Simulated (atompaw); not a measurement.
Building the PAW (atompaw) potential for Th (PBEsol, scalar-relativistic).

The input file (atompaw 4.2.0.5):

```
Th 90
GGA-PBESOL scalarrelativistic loggrid 2001 logderivrange -4 5 226
7 7 6 5 0 0
7 1 0
6 2 2
5 3 0
0 0 0
c
c
c
c
c
c
v
c
c
c
c
v
v
c
c
c
v
c
v
3
3.00 2.25 2.95 2.75
y
1.05
n
n
y
3.15
n
y
0.75
n
custom polynom2 7 10 vanderbiltortho besselshape
4 0.5 troulliermartins
3.00
3.00
2.10
3.00
3.00
3.00
3.00
3.00
PWSCFOUT
UPFDX 0.0125d0 UPFXMIN -7.d0 UPFZMESH 90.d0
END
```

Command:

```bash
atompaw < Th.input > Th.log
```

Resulting log (summary file):

```
Completed calculations for Th (AE)

 Exchange-correlation type: GGA, Perdew-Burke-Ernzerhof modified (PBEsol)

 Radial integration grid is logarithmic
 r0 =   7.6967525E-05 h =   6.9270773E-03   n =      2001 rmax =   8.0000000E+01

 Scalar relativistic calculation

 AEatom converged in  33 iterations
   nz     =  90.00
   delta  =       9.554923598991E-14

 All Electron Orbital energies:
  n  l      occupancy      energy
  1  0      2.0000000E+00 -8.0869100E+03
  2  0      2.0000000E+00 -1.4995992E+03
  3  0      2.0000000E+00 -3.7583449E+02
  4  0      2.0000000E+00 -9.4466812E+01
  5  0      2.0000000E+00 -2.0817258E+01
  6  0      2.0000000E+00 -3.3777043E+00
  7  0      2.0000000E+00 -3.2690280E-01
  2  1      6.0000000E+00 -1.2544341E+03
  3  1      6.0000000E+00 -3.0742354E+02
  4  1      6.0000000E+00 -7.2110112E+01
  5  1      6.0000000E+00 -1.4000797E+01
  6  1      6.0000000E+00 -1.7161386E+00
  7  1      0.0000000E+00 -9.0286908E-02
  3  2      1.0000000E+01 -2.4621143E+02
  4  2      1.0000000E+01 -4.8981496E+01
  5  2      1.0000000E+01 -6.6787755E+00
  6  2      2.0000000E+00 -2.2805151E-01
  4  3      1.4000000E+01 -2.4212889E+01
  5  3      0.0000000E+00 -2.8213045E-01

 Total energy
   Total                    :   -52882.10254319735395

 ---
 Completed calculations for Th (SC)

 Exchange-correlation type: GGA, Perdew-Burke-Ernzerhof modified (PBEsol)

 Radial integration grid is logarithmic
 r0 =   7.6967525E-05 h =   6.9270773E-03   n =      2001 rmax =   8.0000000E+01

 Scalar relativistic calculation

 SCatom converged in   4 iterations
   nz     =  90.00
   delta  =       2.490962573051E-14

 Valence Electron Orbital energies:
  n  l      occupancy      energy
   7  0      2.0000000E+00 -3.2690280E-01
   6  1      6.0000000E+00 -1.7161386E+00
   7  1      0.0000000E+00 -9.0286906E-02
   6  2      2.0000000E+00 -2.2805151E-01
   5  3      0.0000000E+00 -2.8213045E-01

 Total energy
   Total                    :   -52882.10254325089045
   Valence                  :     -929.62187363839053

 PAW parameters:
       lmax =            3
         rc =    3.0207180299907508
        irc =         1528
   rc_shape =    2.2581563619906526
    rc_vloc =    2.9585899734021606
    rc_core =    2.7605782142238633
   Vloc: Norm-conserving Troullier-Martins with l= 4;e=   5.0000E-01
   Projector type: improved polynomial pseudization + Vanderbilt ortho.
   Bessel compensation charge shape zeroed at   2.2582E+00

 Number of basis functions     8
 No.   n  nodes  l      Energy         Cp coeff         Occ
  1    7    6    0   -0.3269028E+00  0.5118290E+02  0.2000000E+01
  2  999    7    0    0.1050000E+01  0.2231371E+01  0.0000000E+00
  3    6    4    1   -0.1716139E+01  0.5103283E+00  0.6000000E+01
  4    7    5    1   -0.9028691E-01  0.3500253E+02  0.0000000E+00
  5    6    3    2   -0.2280515E+00  0.3530454E+01  0.2000000E+01
  6  999    4    2    0.3150000E+01  0.2114223E+00  0.0000000E+00
  7    5    1    3   -0.2821304E+00  0.1368929E+02  0.0000000E+00
  8  999    2    3    0.7500000E+00 -0.6994695E+01  0.0000000E+00

 Eigenvalues of overlap operator (in the basis of projectors):
    1        1.64822549E-01
    2        3.85216311E-01
    3        1.73347302E+00
    4        3.10028900E+00
    5        2.70568701E+02
    6        1.01513707E+03
    7        2.91768150E+03
    8        5.47096990E+04

 Orbital leakage outside PAW augmentation regions
   orb  is_core?  %out_of_sphere
   1 0    T           0.00
   2 0    T           0.00
   3 0    T           0.00
   4 0    T           0.00
   5 0    T           0.00
   6 0    T           0.74
   7 0    F          78.45
   2 1    T           0.00
   3 1    T           0.00
   4 1    T          -0.00
   5 1    T           0.00
   6 1    F           5.03
   7 1    F          94.89
   3 2    T           0.00
   4 2    T           0.00
   5 2    T           0.00
   6 2    F          46.36
   4 3    T           0.00
   5 3    F           5.76

 Summary of PAW energies
   Total valence energy     :   -929.62187894079125
   Smooth energy            :     36.61461876857483
   One center               :   -966.23649770936606
   Smooth kinetic           :     14.66197453362999
   Vloc energy              :     -0.57187901733380
   Smooth exch-corr         :     -7.97387852920908
   One-center xc            :   -885.85635233195580

  Detected negative values for pseudo core + nhat
    which may cause trouble
  Please try reducing rc_core and or adjusting compensation charge shape
```

Note: ghost state, extra bound levels that the all-electron valence spectrum of the same l lacks: s at -50.2 eV. A true bound ghost makes a file unfit for plane-wave use.

The run took about 18 s on one core of a shared server CPU.
